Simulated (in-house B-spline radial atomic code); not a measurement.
# Ionising Np with different functionals

Computed with a B-spline radial code for spherical atoms: four-component Dirac-Coulomb Hamiltonian, Fermi nucleus of rms radius 5.74355 fm, spin-restricted, spherical fractional occupations for the functionals, and exact exchange of hybrids averaged over the configuration. The ionisation energy is the difference of two self-consistent energies, [Rn] 5f4 6d1 7s2 → [Rn] 5f4 6d1 7s1, without Breit or QED terms; ε is the level of the shell that loses the electron (mean over j).

```csv
method,rung,ΔSCF (eV),-ε(7s) (eV)
PBE0,global hybrid,6.59,4.81
HSE06,range-separated hybrid,6.66,4.50
wB97X,range-separated hybrid,6.48,6.41
LC-wPBE,range-separated hybrid,6.30,6.45
```

Problem. Among the functionals, which spreads more, the ΔSCF values or the orbital energies?

Solution. The orbital energies: ΔSCF values span about 0.36 eV and the orbital energies 1.95 eV; here energy differences depend much less on the functional than eigenvalues do.

Problem. How do they compare with the NIST value?

Solution. NIST lists 6.266 eV (measured, ground level to ground level). Errors run from +0.04 to +0.40 eV; LC-wPBE is closest (+0.04 eV), but part of that can be cancellation, since the calculations leave out Breit-QED terms, spin polarisation, the choice among j levels, multiplet and fine-structure energies.

Run times: 4 timed runs behind this took 8.1 to 43 s of wall time each, on one thread (processor not recorded).
